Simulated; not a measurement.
Reactions of `C[CH](C)[Zn][F]`.

Gas-phase electronic energies from the program, PBE0-D4/def2-TZVP geometries. CBS: MP2 limit from def2 TZ/QZ plus the TZ coupled-cluster correction, frozen cores. Functionals use def2-TZVPP. def2 core potentials past Kr. For Br, Ge, In, Sn, Ti outer-core shells are correlated without core-valence functions, which leaves a few kJ/mol of doubt a bond. Scalar relativity is left out up to krypton. One conformer a species, not always the lowest.

| reaction | MP2/CBS(def2) (kJ/mol) | ωB97M-V (kJ/mol) | PBE0-D4 (kJ/mol) |
| --- | --- | --- | --- |
| `C[CH](C)[Zn][F]` + `[OH][InH][F]` → `CC(C)[O][InH][F]` + `[F][ZnH]` | 44 | 28 | 32 |
| `C[CH](C)[Zn][F]` + `O[B-]1(O)OC(C(F)(F)F)=CC(C(F)(F)F)=[O+]1` → `[F][Zn-]1[O]C(C(F)(F)F)=CC(C(F)(F)F)=[O+]1` + `CC(C)B(O)O` | -58 | -52 | -49 |
| `C[CH](C)[Zn][F]` + `CC(C)(C)CO` → `O[CH2][Zn][F]` + `CC(C)C(C)(C)C` | 23 | 23 | 24 |
| `C[CH](C)[Zn][F]` + `CB(C)S` → `CSB(C)C` + `C[CH2][Zn][F]` | 0 | 0 | -1 |
| `C[CH](C)[Zn][F]` + `[OH][Ti]([OH])([OH])[OH]` → `CC(C)[O][Ti]([OH])([OH])[OH]` + `[F][ZnH]` | 26 | 15 | 17 |
| `C[CH](C)[Zn][F]` + `[OH][Sn][Cl]` → `C[O][Sn][Cl]` + `C[CH2][Zn][F]` | 43 | 35 | 35 |
| `C[CH](C)[Zn][F]` + `CB(S)Br` → `CSB(C)Br` + `C[CH2][Zn][F]` | -10 | -8 | -9 |
| `C[CH](C)[Zn][F]` + `CC(C)(C)O` → `CC(C)(C)[O][Zn][F]` + `CCC` | -54 | -50 | -47 |
| `C[CH](C)[Zn][F]` + `[SH][Ge][Cl]` → `C[S][Ge][Cl]` + `C[CH2][Zn][F]` | -2 | 1 | -2 |
| `C[CH](C)[Zn][F]` + `C=C([SiH3])SC` → `C[S][Zn][CH](C)C` + `C=C(F)[SiH3]` | 67 | 45 | 46 |

(1) Give the CCSD(T)/CBS values in the same order. (Estimate.)

Largest T1 diagnostic: 0.024, for `[OH][Ti]([OH])([OH])[OH]`.

Results:

(1) The calculation gave: 33, -69, 23, 1, 16, 38, -8, -57, -1, 55 kJ/mol.

Wall times of runs on species here (3 to 23 atoms): PBE0-D4/def2-TZVPP single point (27 runs), 0.75 to 9 s each on 2 to 11 threads, plus one NVIDIA H100 GPU for 9 of the runs; PBE0-D4/def2-TZVP vibrational analysis (17 runs), 9.5 s to 5.2 min each on 2 to 11 threads, plus one NVIDIA H100 GPU for 4 of the runs. They ran on various AMD EPYC, Arm Neoverse and Intel Xeon processors (where recorded). Some hosts and some GPUs were shared with other jobs. The program was a development build.
